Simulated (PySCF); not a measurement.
Electron correlation in Rn⁺ (radon, charge +1)

[Xe] 4f14 5d10 6s2 6p4 6d1, one real determinant (an excited configuration). Calculation: PySCF 2.14, in aug-cc-pwCVTZ-DK3; the spin-free X2C one-electron Hamiltonian (Gaussian nucleus). Frozen: [Xe] 4f14 5d10; 7 electrons correlated.

```
  level  correlation energy (mhartree)
   CCSD                        -109.07
    (T)                          -3.99
CCSD(T)                        -113.06
```

Diagnostics: T1 = 0.0072, D1 = 0.0162, largest double amplitude 0.106.

Q: Is a single reference adequate?

A: Mostly. T1 lies below 0.03, but a double amplitude of this size points to a near-degeneracy that CCSD handles and MP2 describes poorly.

The reference is one real determinant that mixes LS terms of this configuration.

Spin-orbit coupling is strong in this species, so the high-spin LS determinant is a model state.
